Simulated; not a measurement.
Trend from Sc+ to Lr+: ionisation energy by Delta-SCF between NIST ground configurations, and size. All-electron calculation, scalar-relativistic Kohn-Sham, BLYP, spin-polarised, spherical densities, point nucleus; open shells are filled with parallel spins first (spin-orbit coupling, left out, can overturn this in heavy ions). Program: a radial shooting solver on a logarithmic mesh with Libxc functionals.

Sc+: configuration [Ar] 3d1 4s1; IE (eV) 13.174; NIST (eV) 12.800; kind exp.; -e(HOMO) (eV) 10.135 (4s); outermost 4s; <r> outermost (bohr) 3.30; r at 0.001 e/bohr^3 (bohr) 4.24
Lu+: configuration [Xe] 4f14 6s2; IE (eV) 14.127; NIST (eV) 14.13; kind semi-emp.; -e(HOMO) (eV) 10.985 (6s); outermost 6s; <r> outermost (bohr) 3.26; r at 0.001 e/bohr^3 (bohr) 4.62
Lr+: configuration [Rn] 5f14 7s2; IE (eV) 14.719; NIST (eV) 14.54; kind theory; -e(HOMO) (eV) 11.452 (7s); outermost 7s; <r> outermost (bohr) 3.17; r at 0.001 e/bohr^3 (bohr) 4.55

Reference values: NIST Atomic Spectra Database (exp. = measured, semi-emp. = semi-empirical, theory = theoretical value adopted there). Open shells are spherical and high-spin; term and fine-structure splittings are not resolved. Spin-orbit splitting is averaged out at the scalar-relativistic level.

Time and hardware: 6 timed runs behind this needed 0.12 to 0.39 s of wall time each (median 0.31 s), on one thread (processor not recorded).
